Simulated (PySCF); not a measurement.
C₄H₁₀O₂Sb, doublet, at a GFN2-xTB geometry (the spin is typed, not shown lowest) (all electrons, no relativity).

Input for PySCF:
```python
from pyscf import gto, scf, dft

mol = gto.Mole()
mol.atom = '''
    Sb    0.019032    0.851419    0.065224
    O    -1.821430    0.109785    0.234539
    C    -2.031329   -1.215732    0.628883
    C    -1.747946   -1.436298    2.108001
    H    -3.086613   -1.416770    0.412958
    H    -1.416156   -1.893987    0.030699
    H    -2.321302   -0.732635    2.706809
    H    -2.012376   -2.451229    2.392482
    H    -0.687527   -1.276462    2.297460
    O     0.784436   -0.969131   -0.403846
    C     2.098989   -1.127326   -0.834804
    C     2.409173   -0.402538   -2.137708
    H     2.806077   -0.806394   -0.057459
    H     2.225358   -2.207407   -0.978168
    H     2.355708    0.674787   -1.985429
    H     3.406345   -0.663799   -2.481660
    H     1.682474   -0.682349   -2.895914
'''
mol.basis = 'sto-3g'
mol.charge = 0
mol.spin = 1
mol.verbose = 4
mol.build()

mf = dft.UKS(mol)
mf.xc = 'blyp'
mf.disp = 'd3bj'
mf.kernel()
mf.analyze()
```

Question: What nuclear repulsion energy does BLYP-D3BJ/STO-3G (PySCF) give?

Answer: 715.8282 Eh

Question: Predict the total energy from BLYP-D3BJ/STO-3G.

Answer: -6558.057515 Ha

Question: What is the computed dipole moment (BLYP-D3BJ/STO-3G)?

Answer: 1.35 D

Question: Predict the <S^2> from BLYP-D3BJ/STO-3G.

Answer: 0.751

These values belong to the state on which the SCF converged, which isn't shown to be the lowest.

Question: Roughly what does it cost on one core?

Answer: about 28 core-seconds (a rough figure).
